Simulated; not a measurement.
Pu X, 85 electrons, occupied as [Hg] 5f3 6p2 (the NIST ground configuration).

All-electron calculation, non-relativistic Kohn-Sham, LDA (Slater exchange, Perdew-Wang correlation), spin-unpolarised, spherical densities, point nucleus; relativity is left out, which matters for an element this heavy. Program: a radial shooting solver on a logarithmic mesh with Libxc functionals.

Energy parts (hartree):
| part | energy |
|---|---|
| total | -26982.6989 |
| kinetic | 26975.6501 |
| electron-nucleus | -63623.5981 |
| Hartree | 10100.9018 |
| exchange-correlation | -435.6526 |

Orbitals (lengths in bohr, moments of r in powers of bohr; <r^-3> diverges for s and p1/2):
| orbital | occ. | eigenvalue (hartree) | <1/r> | <r^-3> | <r> |
|---|---|---|---|---|---|
| 1s | 2 | -3862.887 | 93.40 | - | 0.01609 |
| 2s | 2 | -676.8279 | 22.17 | - | 0.06729 |
| 2p | 6 | -655.6175 | 22.22 | 30080 | 0.05671 |
| 3s | 2 | -175.2395 | 8.743 | - | 0.1673 |
| 3p | 6 | -164.7841 | 8.712 | 6840 | 0.1585 |
| 3d | 10 | -145.1873 | 8.667 | 1248 | 0.1372 |
| 4s | 2 | -48.10022 | 3.975 | - | 0.3557 |
| 4p | 6 | -43.23803 | 3.902 | 1784 | 0.3546 |
| 4d | 10 | -34.14603 | 3.756 | 299.8 | 0.3498 |
| 4f | 14 | -21.51615 | 3.529 | 78.08 | 0.3347 |
| 5s | 2 | -14.03893 | 1.873 | - | 0.7253 |
| 5p | 6 | -12.11549 | 1.788 | 443.9 | 0.7530 |
| 5d | 10 | -8.72171 | 1.600 | 63.54 | 0.8251 |
| 6s | 2 | -5.32187 | 0.8959 | - | 1.459 |
| 5f | 3 | -4.73474 | 1.231 | 10.53 | 1.042 |
| 6p | 2 | -4.66164 | 0.8355 | 106.5 | 1.558 |
| 6d | 0 | -3.56484 | 0.7185 | 14.20 | 1.803 |
| 7s | 0 | -2.77700 | 0.5154 | - | 2.554 |

The highest occupied level is 6p at -126.85 eV. For comparison, the ionisation energy in NIST's Atomic Spectra Database is 139 eV (theoretical). In exact Kohn-Sham theory the highest level is minus the ionisation energy; the functional's error, spin-orbit coupling or QED terms that a run lacks, the filling of open shells and the uncertainty of a tabulated value can all part the two. Virial ratio -V/T = 2.00026. The density falls to 0.001 e/bohr^3 at r = 2.86 bohr. The electron density at the nucleus is 5.993e+05 e/bohr^3. Summed over all electrons, <r^2> = 31.38 bohr^2, which gives a Langevin (diamagnetic) susceptibility term of -24.9 x 10^-6 cm^3/mol.

Beside tabulated values, note that spin-unpolarised runs miss the spin-polarisation part of the exchange energy of open shells.

The run behind this took 0.15 s of wall time on one thread (processor not recorded).
